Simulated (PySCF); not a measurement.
Members of one family of related compounds. Theory: PySCF 2.14.0, density-fitted response routines, TDDFT CAM-B3LYP/def2-SVPD, vertical, gas phase, core orbitals frozen in the response. Geometries: PBE0-D3(BJ)/def2-SVP; one conformer of each isolated species. Triplets are in the Tamm–Dancoff approximation. Relativistic effects are left out although some hold elements past zinc.

Question: Rank by computed HOMO–LUMO gap, highest first.
A. `O=[CH][GeH2][C]#C`
B. `[GeH2]([BH2])[C]#C`
C. `C#[C][GeH2][N]=C`
D. `C#[C][GeH2][NH2]`
E. `C#[C][GeH2][CH2]F`
F. `C#[C][GeH2][C]#N`

Answer: F (10.44 eV), E (10.31 eV), D (9.67 eV), C (9.00 eV), A (7.99 eV), B (7.69 eV).

```json
{"SMILES": "C#[C][GeH2][C]#N", "gap (eV)": "10.44", "f (S1)": "0.000", "LUMO (eV)": "0.30", "S1 (eV)": "6.03", "α (au)": "64.5", "S1 mainly": "H→L (50%)"}
{"SMILES": "C#[C][GeH2][CH2]F", "gap (eV)": "10.31", "f (S1)": "0.000", "LUMO (eV)": "0.81", "S1 (eV)": "6.09", "α (au)": "65.5", "S1 mainly": "H-1→L (39%)"}
{"SMILES": "C#[C][GeH2][NH2]", "gap (eV)": "9.67", "f (S1)": "0.000", "LUMO (eV)": "0.64", "S1 (eV)": "6.00", "α (au)": "60.7", "S1 mainly": "H-1→L (52%)"}
{"SMILES": "C#[C][GeH2][N]=C", "gap (eV)": "9.00", "f (S1)": "0.000", "LUMO (eV)": "0.42", "S1 (eV)": "4.32", "α (au)": "70.5", "S1 mainly": "H→L (97%)"}
{"SMILES": "C#[C][GeH2][CH]=O", "gap (eV)": "7.99", "f (S1)": "0.001", "LUMO (eV)": "-0.61", "S1 (eV)": "3.32", "α (au)": "67.9", "S1 mainly": "H→L (92%)"}
{"SMILES": "[BH2][GeH2][C]#C", "gap (eV)": "7.69", "f (S1)": "0.007", "LUMO (eV)": "-1.44", "S1 (eV)": "4.07", "α (au)": "68.3", "S1 mainly": "H→L (72%)"}
```

H and L stand for HOMO and LUMO.

- `C#[C][GeH2][C]#N`: Löwdin shares by element: HOMO carbon 80% or more, germanium 8%; LUMO carbon 47%, germanium 27% (atoms not listed hold the other 26%).
- `C#[C][GeH2][CH2]F`: Löwdin shares by element: HOMO carbon 71%, germanium 10% (atoms not listed hold the other 19%); LUMO carbon 44%, germanium 30% (atoms not listed hold the other 26%).
- `C#[C][GeH2][NH2]`: Löwdin shares by element: HOMO nitrogen 59%, carbon 24%, hydrogen 6% or more; LUMO germanium 33%, carbon 28%, nitrogen 11% (atoms not listed hold the other 28%).
- `C#[C][GeH2][N]=C`: Löwdin shares by element: HOMO nitrogen 58%, carbon 17% or more, germanium 7%, hydrogen 6% or more; LUMO carbon 41% or more, nitrogen 34%, hydrogen 15% or more.
- `C#[C][GeH2][CH]=O`: Löwdin shares by element: HOMO oxygen 44%, carbon 21% or more, germanium 12%, hydrogen 9% or more; LUMO carbon 38% or more, oxygen 30%, germanium 16%, hydrogen 6% or more.
- `[BH2][GeH2][C]#C`: Löwdin shares by element: HOMO carbon 60%, boron 14%, germanium 13%; LUMO boron 56%, hydrogen 19% or more, germanium 17%.

Run times: 6 timed runs behind this (TDDFT CAM-B3LYP/def2-SVPD; inputs of 8 to 10 atoms) took 61 s to 2.8 min of wall time each (median 1.8 min), on one thread of Arm Neoverse N1 or Arm Neoverse V1. The hosts were shared with other jobs.
